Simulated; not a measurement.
Reactions of C2H4AlFS, SMILES `FC=C[S][AlH2]`.

Calculated with an electronic-structure code (gas phase, PBE0-D4/def2-TZVP geometries, no zero-point term in ΔE). CBS: MP2 limit from def2 TZ/QZ plus the TZ coupled-cluster correction, frozen cores. This one scheme is used for every species. Double bonds are as drawn, so ΔE can hold a change between cis and trans. Functionals use def2-TZVPP. One conformer a species, not always the lowest.

```csv
reaction,CCSD(T)/CBS(def2) (kJ/mol)
`F/C=C/[S][AlH2]` + `C=C=C=N` → `C=C=C=[N][AlH2]` + `F/C=C\S`,?
`F/C=C/[S][AlH2]` + `N[SiH2]S` → `N[SiH2][S][AlH2]` + `F/C=C\S`,-26
`F/C=C/[S][AlH2]` + `CC[SiH3]` → `CC[SiH2][AlH2]` + `F/C=C\S`,108
`F/C=C/[S][AlH2]` + `C[SiH2]C` → `C[SiH](C)[AlH2]` + `F/C=C\S`,116
`F/C=C/[S][AlH2]` + `N[SiH2]O[SiH3]` → `[AlH2][NH][SiH2]O[SiH3]` + `F/C=C\S`,-2
`F/C=C/[S][AlH2]` + NH₃ → `N/C=C\F` + `[AlH2][SH]`,-4
`F/C=C/[S][AlH2]` + `C=N` → `C=[N][AlH2]` + `F/C=C\S`,?
```

(1) Fill in the missing values. (An estimate is asked.)

Largest T1 diagnostic: 0.016, for `C=C=C=[N][AlH2]`.

Results:

(1) The program gave: `F/C=C/[S][AlH2]` + `C=C=C=N` → `C=C=C=[N][AlH2]` + `F/C=C\S`: -8.7 kJ/mol; `F/C=C/[S][AlH2]` + `C=N` → `C=[N][AlH2]` + `F/C=C\S`: +26.6 kJ/mol.

Wall-clock times of runs on species here (4 to 13 atoms): PBE0-D4/def2-TZVPP single point (17 runs), 0.46 to 5.5 s each; PBE0-D4/def2-TZVP vibrational analysis (15 runs), 7.5 s to 3.6 min each. They ran on 2 to 4 threads of various AMD EPYC and Arm Neoverse processors (where recorded). Some hosts were shared, and the program was a development build.
